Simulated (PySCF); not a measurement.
C₅H₇FN (doublet state).
Structure used (GFN2-xTB), in Å, numbered top down from 1:
```
atom  x, y, z in Å
C1     1.9048    0.1337    0.4935
C2     1.0393    0.6109   -0.5950
C3    -0.4465    0.5865   -0.2037
F4    -1.1787    1.1902   -1.2032
C5    -0.9437   -0.8523   -0.0173
C6    -2.2355   -0.8924    0.6205
N7    -3.2537   -0.9099    1.1382
H8     2.7487   -0.4940    0.2923
H9     1.7622    0.5011    1.4914
H10    1.1847    0.0196   -1.5020
H11    1.2695    1.6577   -0.8499
H12   -0.6187    1.1790    0.7043
H13   -0.2189   -1.3894    0.6019
H14   -1.0141   -1.3412   -0.9931
```

The hyperfine couplings belong to this conformer and change with its torsions.

The species is `N#CC[C@H](F)C[CH2]` [radical].

Computed, not measured: UKS B3LYP, pcH-1 on C F H N, non-relativistic, mean-field spin-orbit, GIAO (PySCF). The structure is a single GFN2-xTB conformer in the gas phase; no vibrational or solvent corrections. Couplings are sensitive to structure, and on GFN2-xTB geometries they can be far from those on DFT ones. Stability of the SCF solution: not tested.

**Question.** The isotropic 13C couplings are +89.0, +44.6, -33.9, -1.4, +1.3 MHz. Assign them to C1; C2; C3; C5; C6.

**Answer.** 
```tsv
site	a_iso (MHz)	ρ(0) (bohr⁻³)	position	distance from C1 (Å)	spin population	largest |T| (MHz)
C1	+89.0	+0.0792	largest spin population	0.00	+1.07	161.5
C2	-33.9	-0.0302	1 bond from C1	1.47	-0.09	2.5
C3	+44.6	+0.0396	2 bonds from C1	2.49	+0.03	6.4
C5	+1.3	+0.0012	3 bonds from C1	3.06	+0.01	2.7
C6	-1.4	-0.0012	4 bonds from C1	4.27	0.00	0.9
```

ρ(0) is the spin density at the nucleus and T the dipolar tensor; entries for several nuclei are means. Largest spin populations (Mulliken): C1 (+1.07), C2 (-0.09) and H11 (+0.06). No atom but C1 exceeds +0.15. The positive populations add up to 1.18 and the negative ones to -0.18, together 2S = 1. The angles at C1 add up to 359.7°, so it is planar; its axial dipolar tensor and the negative couplings of its protons fit spin in a p orbital normal to that plane.

Class means assume fast exchange of nuclei equivalent by connectivity; if that motion is slow, each nucleus keeps its own coupling.

The PySCF run behind this (14 atoms in its input) took 40 s of wall time on one thread of Arm Neoverse V2, with a peak memory of 0.9 GiB. The host was shared with other jobs, which can slow a run.
